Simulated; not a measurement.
Trial structure: C6H8 (intended: SMILES C1=C=CCCC1), flat, all ring bonds of one length.

```xyz
14

C      1.2374    -1.1865     0.0000
C      0.0000    -1.9009     0.0000
C     -1.2374    -1.1865     0.0000
C     -1.2374     0.2423     0.0000
C      0.0000     0.9567     0.0000
C      1.2374     0.2423     0.0000
H      2.1741    -1.7273     0.0000
H     -2.1741    -1.7273     0.0000
H     -2.3318     0.0493     0.0000
H     -1.6172     1.2859     0.0000
H     -0.7141     1.8077     0.0000
H      0.7147     1.8085     0.0000
H      1.6174     1.2865     0.0000
H      2.3311     0.0494     0.0000
```
Charge 0, spin multiplicity 1.

Question: Describe the outcome of relaxing it with PBE-D3(BJ)/def2-TZVP, restricted.

Answer: After 40 energy evaluations the energy has fallen by 264.6 kcal/mol and it ends as a complex of C6H4 + H2 + H2 (closest contact H12···H14 2.7 Å). Against the intended bonding: No longer counted as bonds: C4–H10 (1.11 → 3.66 Å), C5–H11 (1.11 → 2.73 Å), C5–H12 (1.11 → 4.21 Å), C6–H13 (1.11 → 3.91 Å). Newly counted as bonds: C2–C5 (2.86 → 1.58 Å), H10–H11 (1.04 → 0.75 Å), H12–H13 (1.04 → 0.75 Å). The end point (Cs): first-order saddle, 84i cm⁻¹ (smaller imaginary values count as noise). The lowest imaginary mode moves mainly H11.
Followed downhill from there, the structure relaxes by a further 0.06 kcal/mol and now the bonds are those of the previous point (now against before: another conformation or arrangement). The end point (C1): very flat minimum (lowest mode 4i cm⁻¹; its symmetry is not resolved).

Final geometry:
```xyz
14

C      1.2939    -1.7037    -0.1179
C     -0.0780    -1.9538    -0.0612
C     -1.4653    -2.0867     0.0116
C     -1.6548    -0.6558     0.2040
C     -0.2829    -0.4035     0.1485
C      1.1053    -0.2730     0.0758
H      2.1776    -2.3345    -0.2555
H     -2.1532    -2.9355    -0.0505
H     -2.5381    -0.0234     0.3379
H     -1.1810     2.9080    -0.3553
H     -0.9697     2.2177    -0.5699
H      1.6216     3.2570     0.0739
H      2.3323     3.4115     0.2657
H      1.7925     0.5761     0.1391
```

Another start of this set ends 108.0 kcal/mol lower at this level (the intended structure, SMILES C1=C=CCCC1; C1). At the end point: Distances between the pieces and their soft modes are only loosely converged. Bonds are judged by distance (1.2 times the sum of covalent radii, 1.32 for bridging hydrogen, 1.5 where pieces are held stiffly; atoms across a flat four-ring of two O, N, S or halogen bridges, and doubly bridged s-block atoms, are not joined).
